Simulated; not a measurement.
`B[SiH2][B](O)[AlH2]` + `OB1CC1` → `[AlH2][O]B1CC1` + `B[SiH2]BO`  (cleavage of the Al–B bond)

Computed with an electronic-structure code on PBE0-D4/def2-TZVP structures; ΔE is electronic, products minus reactants. CBS: MP2 limit from def2 TZ/QZ plus the TZ coupled-cluster correction, frozen cores. Functionals use def2-TZVPP. B3LYP here is the variant with VWN-RPA as its local correlation; programs differ in this. One conformer a species, not always the lowest.

Problem. Is it downhill or uphill in electronic energy at CCSD(T)/CBS, and by how much? (Estimate.)

Solution. The calculation gave: Downhill: ΔE = -189.9 kJ/mol.

Problem. What do these levels give: PBE-D4, PBE0-D4, ωB97M-V, B2PLYP, PBE, PBE0, B3LYP, HF/def2-TZVPP, SCS-MP2/def2-TZVPP, SCS-MP2/def2-QZVPP, HF/CBS(def2), MP2/CBS(def2)? (Estimate.)

Solution. The program gave: PBE-D4 -147.0, PBE0-D4 -163.3, ωB97M-V -188.5, B2PLYP -198.4, PBE -150.1, PBE0 -166.1, B3LYP -193.9, HF/def2-TZVPP -238.3, SCS-MP2/def2-TZVPP -208.6, SCS-MP2/def2-QZVPP -209.4, HF/CBS(def2) -240.4, MP2/CBS(def2) -201.8 kJ/mol.

Largest T1 diagnostic among the species: 0.020, so the coupled-cluster value is less sure than usual.

From PBE to PBE0 (25 % exact exchange), in def2-TZVPP and without D4, ΔE moves by −15.9 kJ/mol. The D4 term adds +5.2 kJ/mol with B3LYP and +2.8 kJ/mol with PBE0; it sums over pairs of atoms, weighted by their polarisabilities, and B3LYP, whose exchange is more repulsive, gets the larger term. In def2-TZVPP, CCSD(T) changes the Hartree–Fock value by +48.9 kJ/mol (the triples alone add +9.0 kJ/mol) and MP2 changes it by +37.0 kJ/mol.

Wall times of runs on species here (9 to 12 atoms): PBE-D4/def2-TZVPP single point (4 runs), 0.9 to 2.4 s each on 2 to 4 threads; B97M-V/def2-TZVPP single point (2 runs), 2.7 to 6.5 s each on 2 threads; PBE0-D4/def2-TZVP relaxation (4 runs), 7 to 47 s each on 2 to 4 threads; CCSD(T)/def2-TZVPP single point (4 runs), 17 s to 2 min each on 2 to 4 threads. They ran on various AMD EPYC, Arm Neoverse and Intel Xeon processors. The hosts were shared, and the program was a development build.
